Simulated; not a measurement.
Reactions of `CCNc1ccccc1`.

Gas-phase electronic energies from the program, PBE0-D4/def2-TZVP geometries. CCSD(T)/CBS is the MP2 limit (def2-TZVPP, def2-QZVPP) plus CCSD(T) − MP2 in def2-TZVPP, frozen cores. This one scheme is used for every species, atoms too. For atomizations the MP2-based limit and the directly extrapolated one differ by several kJ/mol either way, and by 10 to 25 for some Ge, Se and Sn compounds, so smaller differences from it don't rank the levels. Functionals use def2-TZVPP. B3LYP here is the variant with VWN-RPA as its local correlation; programs differ in this. No spin–orbit coupling; open shells (•) take unrestricted orbitals. Spin–orbit coupling would lower the free atoms: a little for C. For Ge outer-core shells are correlated without core-valence functions, so the limit isn't a true one: a few kJ/mol of doubt a bond, and 10 to 20 or more in all where bonds break to atoms. Scalar relativity is left out up to krypton. Each species was taken in one conformer, which may not be the lowest.

```json
{"reaction": "`CCNc1ccccc1` → `CN(C)c1ccccc1`", "CCSD(T)/CBS(def2) (kcal/mol)": "8.8"}
{"reaction": "`CCNc1ccccc1` + CH₃SH → `CSc1ccccc1` + `CCN`", "CCSD(T)/CBS(def2) (kcal/mol)": "-0.7"}
{"reaction": "`CCNc1ccccc1` → 8 C• + 11 H• + N•", "CCSD(T)/CBS(def2) (kcal/mol)": "2119.7"}
{"reaction": "`CCNc1ccccc1` → `[CH2]` (triplet) + `CNc1ccccc1`", "CCSD(T)/CBS(def2) (kcal/mol)": "105.9"}
{"reaction": "`CCNc1ccccc1` + `CCN` → `CCNC` + `CNc1ccccc1`", "CCSD(T)/CBS(def2) (kcal/mol)": "8.3"}
{"reaction": "`CCNc1ccccc1` + H₂ → `CNc1ccccc1` + CH₄", "CCSD(T)/CBS(def2) (kcal/mol)": "-14.3"}
{"reaction": "`CCNc1ccccc1` + `BNCO` → `BNCOC` + `CNc1ccccc1`", "CCSD(T)/CBS(def2) (kcal/mol)": "?"}
{"reaction": "`CCNc1ccccc1` + `[SiH3][NH][GeH3]` → `[SiH3][N]([GeH3])c1ccccc1` + `CCN`", "CCSD(T)/CBS(def2) (kcal/mol)": "?"}
```

Task: Fill in the missing values. (Estimate.)

Result: The calculation gave: `CCNc1ccccc1` + `BNCO` → `BNCOC` + `CNc1ccccc1`: +13.6 kcal/mol; `CCNc1ccccc1` + `[SiH3][NH][GeH3]` → `[SiH3][N]([GeH3])c1ccccc1` + `CCN`: +2.6 kcal/mol.

Largest T1 diagnostic: 0.012, for `BNCO`.

Wall times of runs on species here (2 to 20 atoms): PBE0-D4/def2-TZVPP single point (14 runs), 0.05 to 9 s each on 2 to 4 threads, plus one NVIDIA H100 GPU for 5 of the runs; MP2/def2-QZVPP single point (10 runs), 8.5 to 31 s each on 2 to 4 threads, plus one NVIDIA H100 GPU for 5 of the runs; PBE0-D4/def2-TZVP relaxation (14 runs), 0.15 to 41 s each on 2 to 4 threads, plus one NVIDIA H100 GPU for 5 of the runs; PBE0-D4/def2-TZVP vibrational analysis (8 runs), 0.15 s to 2.2 min each on 2 to 4 threads. They ran on various AMD EPYC, Arm Neoverse and Intel Xeon processors (where recorded). Some hosts and some GPUs were shared with other jobs. The program was a development build.
